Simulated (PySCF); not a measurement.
# Finite-field polarisability of F²⁺ (fluorine, charge +2)

[He] 2s2 2p3, high-spin 4S determinant. All numbers are calculated (PySCF 2.14, the non-relativistic Hamiltonian (point nucleus), in aug-cc-pwCVTZ). Frozen: 1s2. Energy changes in a uniform field (μhartree):

| axis | F (au) | HF | MP2 | CCSD | CCSD(T) |
| --- | --- | --- | --- | --- | --- |
| x | 0.013 | -107.587 | -103.147 | -103.143 | -103.142 |
| x | 0.026 | -430.341 | -412.598 | -412.582 | -412.581 |

Q: Derive α along x at CCSD(T) from the two fields.

A: With ΔE = −αF²/2 − γF⁴/24, α = −(16 ΔE(F) − ΔE(2F))/(6F²) = 1.221 bohr³.

Q: And the mean polarisability at each level?

A: HF 1.273, MP2 1.221, CCSD 1.221, CCSD(T) 1.221 bohr³.
